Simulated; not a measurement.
Question: These are the eigenvalues of the occupied orbitals of an atom or ion with whole-number occupations (hartree). Method: Dirac Kohn-Sham, relativistic LDA (MacDonald-Vosko exchange, VWN5 correlation), spin-unpolarised, spherical densities, finite nucleus; Fermi nuclear charge, rms radius of each element as measured or else 0.836 A^(1/3) + 0.57 fm; computed with a radial shooting solver on a logarithmic mesh with Libxc functionals.

| orbital | eigenvalue |
|---|---|
| 1s1/2 | -5185.015 |
| 2s1/2 | -1005.248 |
| 2p1/2 | -973.9428 |
| 2p3/2 | -762.8399 |
| 3s1/2 | -264.2750 |
| 3p1/2 | -249.6408 |
| 3p3/2 | -199.8710 |
| 3d3/2 | -176.8569 |
| 3d5/2 | -167.2234 |
| 4s1/2 | -74.08786 |
| 4p1/2 | -67.25064 |
| 4p3/2 | -53.70631 |
| 4d3/2 | -42.89300 |
| 4d5/2 | -40.47108 |
| 4f5/2 | -26.15482 |
| 4f7/2 | -25.47806 |
| 5s1/2 | -20.79369 |
| 5p1/2 | -17.94328 |
| 5p3/2 | -14.36212 |
| 5d3/2 | -10.14738 |
| 5d5/2 | -9.59883 |
| 6s1/2 | -6.47336 |
| 6p1/2 | -5.49724 |
| 5f5/2 | -4.80157 |
| 6p3/2 | -4.70766 |

Which element is it, and in what charge state? The configuration may be excited. Open shells, if any, fill j = l - 1/2 first.

Answer: Z = 100, fermium, charge +8: Fm8+ in [Rn] 5f6. The list shows which subshells hold electrons but not how many an open one holds; the 1s level, -5185 hartree, gives Z - s = 101.8 by -(Z - s)^2/2, which with screening and relativity narrows Z to a few neighbours, and the depths of the outer levels then fix element, charge and occupations together.

Cost: the calculation behind this took 0.17 s of wall time on one thread (processor not recorded).
